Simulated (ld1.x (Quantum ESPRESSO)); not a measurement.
## Scattering properties, PAW potential for lawrencium

- Element: lawrencium
- Generator: ld1.x (Quantum ESPRESSO) 7.5
- Type: PAW
- Functional: PBE
- Relativity: scalar-relativistic
- Frozen core: [Rn]
- Valence charge: 17
- Reference configuration: 5f14 6d0.5 7s1.5 7p1
- Partial waves: 7s (bound): rcut 2.20, rcutus 2.75 bohr; 7s channel at 0.05 Ry: rcut 2.20, rcutus 2.75 bohr; 7p (bound): rcut 3.10, rcutus 3.70 bohr; 7p channel at 3.95 Ry: rcut 3.10, rcutus 3.70 bohr; 6d (bound): rcut 3.55, rcutus 4.05 bohr; 6d channel at 0.6 Ry: rcut 3.55, rcutus 4.05 bohr; 5f (bound): rcut 0.95, rcutus 1.05 bohr; 5f channel at 3.55 Ry: rcut 0.95, rcutus 1.05 bohr
- Local potential: all-electron potential smoothed inside 1.95 bohr (lloc = -1)
- Core correction: Bessel-smoothed model core inside 1.10 bohr
- Augmentation charge: PSQ, inside the norm-conserving radii

The phase is arctan(r·u′/u) with u = r·R(r), unwrapped; energies in Ry, scanned from -3 to 5 Ry. A pole is an energy at which the radial function vanishes at the test radius. The pseudo phase is shifted by a multiple of π to meet the all-electron one at the reference energy, and phase errors are pseudo minus all-electron; the curves can meet again beyond the range given. Levels narrower than the energy grid can be missing from the lists of poles. Where the grid stepped over a known ghost or core level, its pole and its step of π were put in at the level’s energy.

For each channel, where are the poles, and over which energies does the pseudopotential scatter like the atom?

```json
{"channel": "s", "radius (bohr)": "4.41", "reference energy (Ry)": "-0.47", "poles, all-electron": "-0.18, 2.58", "poles, pseudo": "-0.18, 2.53", "unbroken range about the reference energy with phases within 0.05 rad": "below 3.5", "phase error 1 Ry above the reference energy (rad)": "-0.000"}
{"channel": "p", "radius (bohr)": "4.41", "reference energy (Ry)": "-0.14", "poles, all-electron": "-2.35, 0.66, 3.81", "poles, pseudo": "0.65, 3.81", "unbroken range about the reference energy with phases within 0.05 rad": "-2.3 to 1.7", "phase error 1 Ry above the reference energy (rad)": "-0.005"}
{"channel": "d", "radius (bohr)": "4.41", "reference energy (Ry)": "-0.20", "poles, all-electron": "-0.06, 2.02", "poles, pseudo": "0.15, 1.21", "unbroken range about the reference energy with phases within 0.05 rad": "-0.2 to -0.1", "phase error 1 Ry above the reference energy (rad)": "-0.361"}
{"channel": "f", "radius (bohr)": "4.41", "reference energy (Ry)": "-1.02", "poles, all-electron": "-1.02, 1.49, 4.12", "poles, pseudo": "-1.02, 1.49, 4.12", "unbroken range about the reference energy with phases within 0.05 rad": "the whole range", "phase error 1 Ry above the reference energy (rad)": "+0.000"}
```

Note: ghost state, extra bound levels that the all-electron valence spectrum of the same l lacks: s at -81.8 eV (p, d not tested). A true bound ghost makes a file unfit for plane-wave use. Its overlap operator is not positive definite in a basis up to 400 Ry (lowest eigenvalue p -0.06, d -4.35), so the file is unfit for use: the generalised eigenproblem breaks down once the basis is large enough, and its test numbers describe a broken file.

Phases in the f channel:

```
E (Ry)  all-electron  pseudo
 -3.00         1.445   1.445
 -2.76         1.440   1.440
 -2.52         1.435   1.435
 -2.28         1.429   1.429
 -2.04         1.421   1.421
 -1.80         1.413   1.413
 -1.56         1.403   1.403
 -1.32         1.391   1.391
 -1.08         1.372   1.372
 -0.84        -1.782  -1.782
 -0.60        -1.808  -1.808
 -0.36        -1.844  -1.844
 -0.12        -1.900  -1.900
  0.12        -2.002  -2.002
  0.36        -2.248  -2.248
  0.60        -3.124  -3.123
  0.84        -4.208  -4.208
  1.08        -4.525  -4.524
  1.32        -4.654  -4.654
  1.56        -4.734  -4.734
  1.80        -4.803  -4.802
  2.04        -4.884  -4.884
  2.28        -5.029  -5.029
  2.52        -5.507  -5.506
  2.76        -7.075  -7.074
  3.00        -7.557  -7.557
  3.24        -7.695  -7.695
  3.48        -7.762  -7.762
  3.72        -7.804  -7.804
  3.96        -7.836  -7.836
  4.20        -7.863  -7.863
  4.44        -7.888  -7.888
  4.68        -7.915  -7.915
  4.92        -7.948  -7.948
```

The calculation behind this took 3.8 s of wall time on one thread (processor not recorded).
